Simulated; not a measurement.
Q: Coulomb parameter of the 5f shell of the plutonium ion Pu+ in the model configuration [Rn] 5f4 7s1 7p2, as a second difference U = [E(n + 0.25) + E(n - 0.25) - 2 E(n)] / (0.25)^2 with all orbitals relaxed. "Bare": the charge of the atom changes with n. "Screened": the 7p shell takes up the change at fixed total charge, which measures U(5f,5f) + U(7p,7p) - 2 U(5f,7p). All-electron calculation, Dirac Kohn-Sham, PBE, spin-unpolarised, spherical densities, finite nucleus; open shells are shared between the two j in proportion to 2j + 1; Fermi nuclear charge, rms radius 5.8948 fm. Program: a radial shooting solver on a logarithmic mesh with Libxc functionals. Estimate both.

A: U(bare) = 12.654 eV, U(screened by 7p) = 5.519 eV, against the Slater integral F0(5f,5f) = 19.602 eV with frozen orbitals.

Cost: 5 timed runs behind this took 0.2 to 0.21 s of wall time each (median 0.2 s), on one thread (processor not recorded).
